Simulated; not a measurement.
Input (r2SCAN0/def2-TZVPD):

Input:
```yaml
crystal:
  periodic: [false, false, false]
  atoms:
    - {symbol: C, position_ang: [2.55642617, 0.04130018, -0.64730132]}
    - {symbol: C, position_ang: [1.13546193, 0.45725321, -0.76755704]}
    - {symbol: C, position_ang: [0.05668055, -0.18055245, 0.04378963]}
    - {symbol: C, position_ang: [0.17053696, 0.22017918, 1.52980535]}
    - {symbol: C, position_ang: [-1.33051595, 0.13869590, -0.53193345]}
    - {symbol: C, position_ang: [-2.48436442, -0.60721000, 0.13243711]}
    - {symbol: H, position_ang: [3.04991275, 0.48602525, 0.23097054]}
    - {symbol: H, position_ang: [3.14233795, 0.34297366, -1.51773699]}
    - {symbol: H, position_ang: [2.64716327, -1.04357288, -0.53321122]}
    - {symbol: H, position_ang: [0.90558156, 1.37961327, -1.29036282]}
    - {symbol: H, position_ang: [0.19873043, -1.27042574, -0.00229357]}
    - {symbol: H, position_ang: [1.16658813, 0.00200929, 1.91710144]}
    - {symbol: H, position_ang: [-0.54972898, -0.32020995, 2.14605454]}
    - {symbol: H, position_ang: [-0.01105129, 1.29104900, 1.65046120]}
    - {symbol: H, position_ang: [-1.31837314, -0.09614802, -1.59988878]}
    - {symbol: H, position_ang: [-1.49899303, 1.21880560, -0.45821248]}
    - {symbol: H, position_ang: [-2.32405443, -1.68791178, 0.09745324]}
    - {symbol: H, position_ang: [-2.60589302, -0.32394877, 1.17893700]}
    - {symbol: H, position_ang: [-3.42757156, -0.39625512, -0.37471389]}
basis:
  gaussian:
    orbitals: def2-TZVPD
hamiltonian:
  xc: {name: r2SCAN0}
magnetization: {spin_polarized: true, initial_magnetization: 1}
output: {forces: true}
```

Output:

```
Functional definition: r2SCAN0
integrals: 0.34 GiB planned
1707 factors; their error is unknown
0.53 GiB of the device are held for the grids
2.25 GiB of device memory are held for the factors and their scratch space
mean field: 3.36 GiB planned
mean field evaluation 1: about -6418.0521 eV, gradient 5.2e1 eV
mean field evaluation 2: about -6416.0092 eV, gradient 5.4e1 eV
mean field evaluation 4: about -6430.9232 eV, gradient 2.4e0 eV
mean field evaluation 8: about -6430.9624 eV, gradient 4.7e-2 eV
mean field evaluation 16: about -6430.9130 eV, gradient 1.1e-3 eV
mean field -6430.91302611 eV, -236.3316946801 hartree, gradient 2.3e-5 eV, S^2 0.757947; 0 other end points of the search recorded, 0 dependent functions left out
the calculation of the forces begins
reference -6430.91304195 eV, -236.3316952621 hartree; 25, 24 occupied and 314, 315 virtual orbitals, 1707 factors
Total energy: -6430.91304195 eV, -236.3316952621 hartree
Atom 0 at     2.556426     0.041300    -0.647301 Å, force     0.002496     0.003271     0.055429 eV/Å
Atom 1 at     1.135462     0.457253    -0.767557 Å, force    -0.002150    -0.021638     0.035570 eV/Å
Atom 2 at     0.056681    -0.180552     0.043790 Å, force    -0.078221     0.036244     0.130529 eV/Å
Atom 3 at     0.170537     0.220179     1.529805 Å, force    -0.031520    -0.029383    -0.176439 eV/Å
Atom 4 at    -1.330516     0.138696    -0.531933 Å, force     0.037425    -0.069694     0.100062 eV/Å
Atom 5 at    -2.484364    -0.607210     0.132437 Å, force     0.111741     0.047675    -0.037156 eV/Å
Atom 6 at     3.049913     0.486025     0.230971 Å, force    -0.083318    -0.051385    -0.121881 eV/Å
Atom 7 at     3.142338     0.342974    -1.517737 Å, force    -0.080965    -0.042518     0.102499 eV/Å
Atom 8 at     2.647163    -1.043573    -0.533211 Å, force    -0.023109     0.131713    -0.023432 eV/Å
Atom 9 at     0.905582     1.379613    -1.290363 Å, force     0.011791    -0.069712     0.047716 eV/Å
Atom 10 at     0.198730    -1.270426    -0.002294 Å, force    -0.014836     0.098506    -0.007841 eV/Å
Atom 11 at     1.166588     0.002009     1.917101 Å, force    -0.092273     0.017542    -0.051375 eV/Å
Atom 12 at    -0.549729    -0.320210     2.146055 Å, force     0.073325     0.053161    -0.072088 eV/Å
Atom 13 at    -0.011051     1.291049     1.650461 Å, force     0.015560    -0.105050    -0.020553 eV/Å
Atom 14 at    -1.318373    -0.096148    -1.599889 Å, force     0.004662     0.017582     0.101118 eV/Å
Atom 15 at    -1.498993     1.218806    -0.458212 Å, force     0.023799    -0.098849    -0.000713 eV/Å
Atom 16 at    -2.324054    -1.687912     0.097453 Å, force    -0.009059     0.123634    -0.000915 eV/Å
Atom 17 at    -2.605893    -0.323949     1.178937 Å, force     0.019668    -0.021781    -0.115344 eV/Å
Atom 18 at    -3.427572    -0.396255    -0.374714 Å, force     0.114986    -0.019320     0.054814 eV/Å
Dipole moment:     0.017854    -0.003680     0.025621 e Å
```

It need not be the lowest isomer of its formula.
